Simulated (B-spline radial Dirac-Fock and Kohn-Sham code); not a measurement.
**X-ray form factors of einsteinium in several charge states**

The computed values come from a B-spline atomic structure program: configuration-average Dirac-Fock orbitals.

Configurations: Es²⁰⁺ [Xe] 4f14 5d10 6s1; Es²²⁺ [Xe] 4f14 5d9; Es²³⁺ [Xe] 4f14 5d8; Es²⁴⁺ [Xe] 4f14 5d7; Es²⁵⁺ [Xe] 4f14 5d6; Es²⁷⁺ [Xe] 4f14 5d4. The first column is f₀ of Es²⁰⁺, the others are differences from it.

| s (Å⁻¹) | Es²⁰⁺ | Δ Es²²⁺ | Δ Es²³⁺ | Δ Es²⁴⁺ | Δ Es²⁵⁺ | Δ Es²⁷⁺ |
| --- | --- | --- | --- | --- | --- | --- |
| 0 | 79.000 | -2.000 | -3.000 | -4.000 | -5.000 | -7.000 |
| 0.05 | 78.742 | -1.964 | -2.952 | -3.940 | -4.929 | -6.907 |
| 0.1 | 77.977 | -1.860 | -2.812 | -3.766 | -4.721 | -6.635 |
| 0.15 | 76.738 | -1.696 | -2.591 | -3.489 | -4.391 | -6.202 |
| 0.2 | 75.073 | -1.486 | -2.306 | -3.132 | -3.962 | -5.637 |
| 0.25 | 73.048 | -1.248 | -1.979 | -2.717 | -3.463 | -4.974 |
| 0.3 | 70.733 | -1.000 | -1.631 | -2.273 | -2.924 | -4.252 |
| 0.35 | 68.206 | -0.757 | -1.285 | -1.825 | -2.376 | -3.509 |
| 0.4 | 65.542 | -0.534 | -0.959 | -1.396 | -1.847 | -2.783 |
| 0.45 | 62.810 | -0.341 | -0.666 | -1.006 | -1.358 | -2.101 |
| 0.5 | 60.073 | -0.184 | -0.418 | -0.666 | -0.927 | -1.488 |
| 0.6 | 54.779 | +0.019 | -0.065 | -0.161 | -0.268 | -0.519 |
| 0.7 | 49.936 | +0.095 | +0.110 | +0.117 | +0.115 | +0.086 |
| 0.8 | 45.666 | +0.092 | +0.157 | +0.218 | +0.275 | +0.374 |
| 0.9 | 41.969 | +0.055 | +0.132 | +0.208 | +0.284 | +0.432 |
| 1 | 38.779 | +0.016 | +0.080 | +0.146 | +0.213 | +0.353 |
| 1.1 | 36.000 | -0.011 | +0.028 | +0.071 | +0.116 | +0.216 |
| 1.2 | 33.540 | -0.023 | -0.010 | +0.006 | +0.025 | +0.072 |
| 1.4 | 29.290 | -0.021 | -0.045 | -0.069 | -0.091 | -0.131 |
| 1.6 | 25.667 | -0.012 | -0.046 | -0.081 | -0.117 | -0.191 |
